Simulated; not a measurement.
Question: Am34+, 61 electrons, occupied as [Kr] 4d10 4f14 5s1 (the NIST ground configuration). Method: scalar-relativistic Kohn-Sham, SCAN, spin-polarised, spherical densities, finite nucleus; open shells are filled with parallel spins first (spin-orbit coupling, left out, can overturn this in heavy ions); meta-GGA in the generalised Kohn-Sham scheme; Fermi nuclear charge, rms radius 5.9048 fm; computed with a radial shooting solver on a logarithmic mesh with Libxc functionals. Some entries of the table are withheld. Estimate them.

orbital,occ.,eigenvalue (hartree),<r> (bohr),<r^2> (bohr^2)
1s up,1,-4653.140,0.01301,0.0002389
1s down,1,-4653.113,0.01301,0.0002389
2s up,1,-913.9524,0.05455,0.003548
2s down,1,-913.9370,0.05455,0.003548
2p up,3,-757.8617,0.05128,0.003227
2p down,3,-757.8445,0.05128,0.003227
3s up,1,-261.9027,0.1406,0.02265
3s down,1,-261.8934,0.1406,0.02265
3p up,3,-218.6818,0.1455,0.02458
3p down,3,-218.6712,0.1455,0.02458
3d up,5,-182.9716,0.1325,0.02052
3d down,5,-182.9564,0.1326,0.02052
4s up,1,(1),0.3012,0.1022
4s down,1,(2),0.3012,0.1022
4p up,3,-80.85331,0.3238,0.1188
4p down,3,-80.83143,0.3237,0.1187
4d up,5,-67.05009,0.3325,0.1267
4d down,5,-67.01910,0.3322,0.1265
4f up,7,-52.84897,0.3198,0.1179
4f down,7,-52.81242,0.3194,0.1175
5s up,1,-46.32570,0.5721,0.3643

Answer: 
(1) 4s up eigenvalue (hartree): -95.18380
(2) 4s down eigenvalue (hartree): -95.16142

The calculation behind this took 0.2 s of wall time on one thread (processor not recorded).
